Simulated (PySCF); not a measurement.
Intended: BiBr3, charge -1, doublet, at a GFN2-xTB geometry (such geometries of metal compounds can be far from the true shape) (a state made from the parent by changing its charge; the spin is typed, not shown lowest) (core potentials on Bi), DF-M062X/def2-SV(P) (PySCF).

Here is a job for PySCF.
```python
from pyscf import gto, scf, dft

mol = gto.M(
    atom='''
Bi
Br 1 2.810173
Br 1 2.810173 2 120.000000
Br 1 2.810173 3 120.000000 2 -180.000000
''',
    basis='def2-sv(p)',
    ecp={'Bi': 'def2-sv(p)'},
    charge=0,
    spin=1,
    verbose=4,
)

mf = dft.UKS(mol)
mf.xc = 'm062x'
mf = mf.density_fit(auxbasis='def2-universal-jkfit')
mf.kernel()
mf.analyze()
```

Output, abridged:

```
Traceback (most recent call last):
  File "input.py", line 3, in <module>
  File "site-packages/pyscf/gto/mole.py", line 119, in M
  File "site-packages/pyscf/gto/mole.py", line 2604, in build
  File "site-packages/pyscf/gto/mole.py", line 2392, in nelec
RuntimeError: Electron number 128 and spin 1 are not consistent
Note mol.spin = 2S = Nalpha - Nbeta, not 2S+1
```

Problem. Find the mistake and give the fix.

Solution. The charge was typed as 0. The program stops before any SCF cycle: `RuntimeError: Electron number 128 and spin 1 are not consistent`. Mend: charge=-1.
```diff
     ecp={'Bi': 'def2-sv(p)'},
-    charge=0,
+    charge=-1,
     spin=1,
```
The mended run converges to -7936.38539 Eh.
